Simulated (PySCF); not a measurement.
Two-component Hartree-Fock for Fm⁵⁹⁺ (fermium, charge +59)

Start: [Kr] 4d5; 4d3/2 filled at m_j = -3/2, -1/2, +1/2, +3/2; 4d5/2 filled at m_j = +5/2. Calculated with PySCF 2.14 in an even-tempered Gaussian basis (16 s from 10 bohr⁻², ratio 2.8; 14 p from 13 bohr⁻², ratio 2.8; 9 d from 13 bohr⁻², ratio 2.8; 3 f from 52 bohr⁻², ratio 3): generalised Hartree-Fock with the X2C-1e Hamiltonian and a Gaussian nucleus; one run each with spin-orbit coupling (SO) switched off, then screened by Boettger's factors.

```tsv
spinor shell	electrons	ε, spin-free (eV)	ε, screened SO (eV)	weight of nominal j (screened SO)	rms radius, screened SO (bohr)
1s1/2	2	-146260.7	-146116.6	1.000	0.0134
2s1/2	2	-31148.3	-31098.4	1.000	0.0543
2p1/2	2	-25785.9	-30174.0	1.000	0.0451
2p3/2	4	-25785.9	-24324.6	1.000	0.0557
3s1/2	2	-10542.5	-10523.3	1.000	0.138
3p1/2	2	-9048.6	-10108.9	1.000	0.130
3p3/2	4	-9048.6	-8676.8	1.000	0.150
3d3/2	4	-7903.7	-8066.1	1.000	0.129
3d5/2	6	-7903.7	-7779.7	1.000	0.134
4s1/2	2	-4831.0	-4823.4	1.000	0.286
4p1/2	2	-4287.8	-4652.0	1.000	0.281
4p3/2	4	-4287.8	-4156.7	1.000	0.315
4d3/2	4	-3862.6	-3904.7	0.999	0.297
4d5/2	1	-3862.6	-3809.3	1.000	0.305
```

| quantity | spin-free | screened SO |
| --- | --- | --- |
| E (hartree) | -31921.59082 | -32081.93287 |
| M_J | 5/2 | 5/2 |
| ⟨J²⟩ | 8.750 | 8.752 |
| ⟨L²⟩ | 0.000 | 7.432 |
| ⟨S²⟩ | 8.750 | 2.825 |

Each row is a mean over spinors that exchange with the open shell spreads, by up to 21.993 eV (4p3/2).

Breit and QED terms are absent; they matter most for the inner s and p1/2 levels.

Densities and radii are taken from the X2C orbitals without a picture-change correction, which distorts them close to the nucleus.

Without spin-orbit coupling the j labels of p, d and f shells carry no meaning; the spin-free column gives the mean over the occupied spinors of each nl shell.

Run times: of two timed runs behind this, the shorter needed 5.5 s of wall time and the longer 13 s, on one thread of AMD EPYC 9R45. The hosts were shared, so the times are rough. Work shared with other runs, such as the integrals, isn't counted.
